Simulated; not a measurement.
Program: an electronic-structure code.

Input file:

```yaml
crystal:
  lattice:
    - [0.0, 5.43, 5.43]
    - [5.43, 0.0, 5.43]
    - [5.43, 5.43, 0.0]
  atoms:
    - { symbol: Si, position: [0.06278072, 0.04961419, -0.04846795] }
    - { symbol: Si, position: [0.15302077, 0.14125135, 0.12886951] }
    - { symbol: Si, position: [-0.0265001, 0.00425907, 0.47841295] }
    - { symbol: Si, position: [0.13983665, 0.0953632, 0.58959742] }
    - { symbol: Si, position: [-0.02377212, 0.51297777, 0.03287248] }
    - { symbol: Si, position: [0.1385504, 0.63307319, 0.11425355] }
    - { symbol: Si, position: [0.01423521, 0.48071487, 0.49629959] }
    - { symbol: Si, position: [0.06808502, 0.60890604, 0.66698895] }
    - { symbol: Si, position: [0.52494148, -0.02711602, 0.00468741] }
    - { symbol: Si, position: [0.68922648, 0.1046674, 0.06880819] }
    - { symbol: Si, position: [0.49916327, 0.03966842, 0.45770127] }
    - { symbol: Si, position: [0.59807756, 0.12829262, 0.63757597] }
    - { symbol: Si, position: [0.52944926, 0.47805738, 0.02277605] }
    - { symbol: Si, position: [0.593698, 0.59224325, 0.20011147] }
    - { symbol: Si, position: [0.46213737, 0.51842837, 0.5793949] }
    - { symbol: Si, position: [0.63856311, 0.65824369, 0.62668168] }
    - { symbol: B, position: [0.26771058, 0.74992987, 0.7814171], spin: 1.0 }
magnetization:
  spin_polarized: true
basis:
  ecutwfc: 420.0
kpoints:
  mp_grid: { grid: [2, 2, 2] }
hamiltonian:
  xc: pbe
  pseudopotentials: { kind: paw, paw: { folder: soft_1 } }
scf:
  occupations: { method: fermi_dirac, width: 0.05 }
  lower_state_search: "off"
  max_iter: 80
md:
  timestep: 1
  n_steps: 25
  ensemble: nve
  temperature: 1680.0
  initial_velocities: maxwell_boltzmann
  seed: 424434
  friction: 0.01
```

Launched with:

```bash
$ dft run input.yaml --threads 1 --pin off --max-ram 3072MiB --backend cpu --events-out ev --progress --plain --runs-dir out
```

**Question.** Does this input run?

**Answer.** The program refused the input.

```
Error: invalid value for `md.friction`: only applies to ensemble: nvt_langevin or npt_langevin — drop it or switch ensemble
```

Timing: the PBE dynamics run behind this (17 atoms in its input) lasted 0.05 s of wall time on one thread of AMD EPYC 7R43 (Zen 3). The host was shared, and the program was a development build.
